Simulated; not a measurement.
CH8BGeN can be A, `B[CH2][GeH2][NH2]`, or B, `B[N](C)[GeH3]`.

Gas-phase electronic energies from the program, PBE0-D4/def2-TZVP geometries. CCSD(T)/CBS adds triple-zeta CCSD(T) − MP2 to the extrapolated MP2 energy (def2 sets, frozen cores). Functionals use def2-TZVPP. B3LYP here is the variant with VWN-RPA as its local correlation; programs differ in this. For Ge outer-core shells are correlated without core-valence functions, which leaves a few kJ/mol of doubt a bond. Scalar relativity is left out up to krypton. One conformer a species, not always the lowest.

Task: Which is lower in electronic energy at CCSD(T)/CBS, and by how much? (Best estimate.)

Result: The calculation gave: B, by 58.8 kJ/mol.

Task: Give E(B) − E(A) in kJ/mol with ωB97M-V, PBE0-D4, PBE-D4, B2PLYP, CCSD(T)/def2-TZVPP, B3LYP, HF/def2-TZVPP. (An estimate is asked.)

Result: Computed: ωB97M-V -60.8, PBE0-D4 -59.2, PBE-D4 -61.4, B2PLYP -64.8, CCSD(T)/def2-TZVPP -62.6, B3LYP -66.5, HF/def2-TZVPP -66.6. None reverses the order clearly.

Largest T1 diagnostic: 0.013.

In def2-TZVPP, CCSD(T) changes the Hartree–Fock value by +4.0 kJ/mol (the triples alone add −0.5 kJ/mol) and MP2 changes it by +8.1 kJ/mol.

Wall-clock times of runs on species here (12 atoms): PBE-D4/def2-TZVPP single point (2 runs), 2.7 to 3.6 s each on 2 to 4 threads; CCSD(T)/def2-TZVPP single point (2 runs), 3.3 s to 3.4 min each on 2 to 4 threads, plus one NVIDIA H100 GPU for one of the runs. They ran on AMD EPYC 7R13 or Arm Neoverse V1. The hosts and some GPUs were shared, and the program was a development build.
